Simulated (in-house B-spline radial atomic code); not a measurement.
Successive ionisation energies of curium; each step leads to the configuration of the next row (after the last: [Kr] 4d3/2(3)). Dirac energy differences include first-order Breit, QED and recoil terms. NIST's values go from ground level to ground level; the uncertainty of those that are theory runs from under 0.1 % in few-electron ions to several per cent in heavy many-electron ones. Computed with a radial B-spline atomic code at the basis-set limit: Dirac-Hartree-Fock, jj configuration that fills j = l - 1/2 first, finite nuclei.

A number in brackets counts the electrons of a j subshell.

```json
{"ion": "Cm50+", "configuration": "[Kr] 4d10", "ionisation energy (eV)": "2976.8", "tabulated value (eV)": "2976", "tabulated kind": "tabulated theory", "computed minus tabulated (eV)": "1", "highest orbital": "4d5/2", "largest mean radius (bohr)": "0.30596"}
{"ion": "Cm51+", "configuration": "[Kr] 4d3/2(4) 4d5/2(5)", "ionisation energy (eV)": "?", "tabulated value (eV)": "?", "tabulated kind": "tabulated theory", "computed minus tabulated (eV)": "?", "highest orbital": "?", "largest mean radius (bohr)": "?"}
{"ion": "Cm52+", "configuration": "[Kr] 4d3/2(4) 4d5/2(4)", "ionisation energy (eV)": "3128.0", "tabulated value (eV)": "3125", "tabulated kind": "tabulated theory", "computed minus tabulated (eV)": "3", "highest orbital": "4d5/2", "largest mean radius (bohr)": "0.30355"}
{"ion": "Cm53+", "configuration": "[Kr] 4d3/2(4) 4d5/2(3)", "ionisation energy (eV)": "?", "tabulated value (eV)": "?", "tabulated kind": "tabulated theory", "computed minus tabulated (eV)": "?", "highest orbital": "?", "largest mean radius (bohr)": "?"}
{"ion": "Cm54+", "configuration": "[Kr] 4d3/2(4) 4d5/2(2)", "ionisation energy (eV)": "3281.7", "tabulated value (eV)": "3284", "tabulated kind": "tabulated theory", "computed minus tabulated (eV)": "-2", "highest orbital": "4d5/2", "largest mean radius (bohr)": "0.30117"}
{"ion": "Cm55+", "configuration": "[Kr] 4d3/2(4) 4d5/2(1)", "ionisation energy (eV)": "3359.5", "tabulated value (eV)": "3360", "tabulated kind": "tabulated theory", "computed minus tabulated (eV)": "0", "highest orbital": "4d5/2", "largest mean radius (bohr)": "0.29999"}
{"ion": "Cm56+", "configuration": "[Kr] 4d3/2(4)", "ionisation energy (eV)": "3514.5", "tabulated value (eV)": "3515", "tabulated kind": "tabulated theory", "computed minus tabulated (eV)": "-1", "highest orbital": "4d3/2", "largest mean radius (bohr)": "0.29881"}
```

Fill in the row of Cm51+.

ionisation energy (eV): 3052.1; tabulated value (eV): 3050; computed minus tabulated (eV): 2; highest orbital: 4d5/2; largest mean radius (bohr): 0.30475.

Fill in the row of Cm53+.

ionisation energy (eV): 3204.6; tabulated value (eV): 3207; computed minus tabulated (eV): -2; highest orbital: 4d5/2; largest mean radius (bohr): 0.30235.

Run times: 8 timed runs behind this took 0.33 to 0.76 s of wall time each (median 0.54 s), on one thread (processor not recorded).
